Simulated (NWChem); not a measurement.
# AlH4OCl; SMILES of its parts O.[AlH2][Cl]

```xyz
7

Al     0.8332    -0.5001    -0.0645
H      1.6133    -0.5959    -1.4392
H      1.4448    -0.9986     1.3189
Cl    -0.5733     1.1429     0.0834
O     -0.6880    -1.8070    -0.2222
H     -1.4761    -1.2361    -0.1979
H     -0.7694    -2.4343     0.5096
```
Atoms are numbered in this order, from 1.

All runs: NWChem. Coordinates come from a PBE0/def2-SVP optimisation. Level: PBE0/def2-SVPD; the question gives the wavelength of the field.

Problem. What does the run give for field 589 nm? Quantities: isotropic polarisability (bohr³); anisotropy (bohr³).

Solution. 
```json
{
 "isotropic polarisability (bohr³)": "52.9",
 "anisotropy (bohr³)": "8.4"
}
```
